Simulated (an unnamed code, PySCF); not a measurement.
Gas-phase reaction (SMILES): O=BF [fluoro(oxo)borane] + Cl (HCl) -> O=BCl + F (HF); hydrogen chloride cleaves one B-F bond, a model of a ligand-exchange step.

Geometries: B3LYP-D3(BJ)/def2-TZVP minima from the unnamed code. Correlated levels leave the core frozen unless marked. Spin-orbit coupling is left out. Non-relativistic. CBS(X,Y): correlation extrapolated as X^-3; Hartree-Fock from the larger set. Thermal terms are rigid-rotor harmonic-oscillator values from B3LYP-D3(BJ) frequencies (PySCF) at 298.15 K and 1 atm. 1 Eh = 627.5095 kcal/mol.

| species | E, CCSD(T)/CBS(aug-cc-pV(T+d)Z,aug-cc-pV(Q+d)Z) (unnamed code) (Eh) | E, PBE0-D4/def2-TZVPD (unnamed code + dftd4) (Eh) | H - E (Eh) | G - E (Eh) |
|---|---|---|---|---|
| O=BF | -199.84086 | -199.88089 | 0.01328 | -0.01221 |
| Cl (HCl) | -460.37804 | -460.66608 | 0.01000 | -0.01120 |
| O=BCl | -559.81557 | -560.14171 | 0.01207 | -0.01477 |
| F (HF) | -100.39216 | -100.39487 | 0.01259 | -0.00713 |

Problem. Work out ΔE and ΔH, ΔG, ΔS and the equilibrium constant at 298.15 K at the first level, then ΔH at the second.

Solution. 
1. ΔE = [(-559.81557) + (-100.39216)] - [(-199.84086) + (-460.37804)] = 0.01117 Eh = 7.0 kcal/mol at CCSD(T)/CBS(aug-cc-pV(T+d)Z,aug-cc-pV(Q+d)Z).
2. The terms H - E add up to 0.00138 Eh, so ΔH = (0.01117 + (0.00138))×627.5095 = 7.9 kcal/mol.
3. The terms G - E add up to 0.00151 Eh, so ΔG = 8.0 kcal/mol, and ΔS = (0.00138 - (0.00151))×627509.5/298.15 = -0.3 cal/(mol K).
4. log10 K = -ΔG/(RT ln 10) = -5.9, with RT ln 10 = 1.3642 kcal/mol.
5. At PBE0-D4/def2-TZVPD the same steps give ΔE = 6.5 and ΔH = 7.4 kcal/mol, a shift of -0.5 from the first level.
